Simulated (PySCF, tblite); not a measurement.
One entry of a table of gas-phase calculations, keyed by method. Lists by class give the value and the number of equivalent atoms.

```json
{
 "formula": "C8H13NSi",
 "smiles": "C#CC[Si@](C)(C#N)C(C)C",
 "charge": 0,
 "multiplicity": 1,
 "geometry_level": "GFN2-xTB",
 "electronic_structure_code": "PySCF",
 "results": {
  "GFN2-xTB geometry": {
   "point_group": "C1",
   "rotational_constants_GHz": [1.284, 0.839, 0.717]
  },
  "PBE0/pcSseg-1 ground state and GIAO shieldings, non-relativistic": {
   "dipole_D": 3.57,
   "homo_eV": -7.72,
   "lumo_eV": -0.14,
   "shift_vs_computed_TMS_C_by_class_ppm": [
    [126.1, 1],
    [83.4, 1],
    [75.1, 1],
    [19.1, 1],
    [18.8, 1],
    [17.2, 1],
    [5.3, 1],
    [-4.8, 1]
   ],
   "shift_vs_computed_TMS_H_by_class_ppm": [
    [2.09, 1],
    [1.88, 1],
    [1.4, 1],
    [1.3, 1],
    [1.22, 3],
    [1.18, 3],
    [0.48, 3]
   ],
   "shielding_other_nuclei_by_class_ppm": [
    ["N", -94.2, 1],
    ["Si", 362.0, 1]
   ]
  },
  "GFN2-xTB harmonic vibrations, gas phase": {
   "strongest_ir_bands_cm-1_km_per_mol_modes": [
    [796.4, 122.0, 1],
    [823.6, 95.7, 1],
    [837.7, 136.1, 1],
    [3014.8, 88.6, 1],
    [3028.2, 65.7, 1],
    [3033.6, 54.4, 2]
   ],
   "zpe_kcal_per_mol": 115.8
  }
 }
}
```

A dipole of 3.57 D is allowed in C1, and pure rotational transitions are dipole-allowed. The zero-point energy, half the sum of the 63 harmonic wavenumbers, equals 40510 cm⁻¹ or 485 kJ/mol. The dipole matches unit charges of opposite sign 0.74 Å apart (1 e·Å = 4.8032 D). With B = h/(8π²I), that is 505.379 GHz u Å² over I, the principal moments of inertia are 393.7, 602.4 and 705.1 u Å² (most abundant isotopes); the inertial defect Ic − Ia − Ib is -291.0 u Å² (zero for a rigid planar frame, negative otherwise).

 NMR classes are plain means over equivalent atoms (diastereotopic ones count apart unless rotation or inversion swaps them), as if these changed places fast; in this geometry the members of some classes differ.

Shape of the structure used: `[CH:1]#[C:2][CH2:3][Si@:4]([CH3:5])([C:6]#[N:7])[CH:8]([CH3:9])[CH3:10]`: C2–C3–Si4–C5 -67°, C3–Si4–C8–C9 177°.

One conformer stands for the species.

Wall times with 23 atoms in the input: PBE0/pcSseg-1 NMR shielding in PySCF, 1.9 min, on one thread of Arm Neoverse N1. Each time covers all that its run computed. The hosts were shared with other jobs.
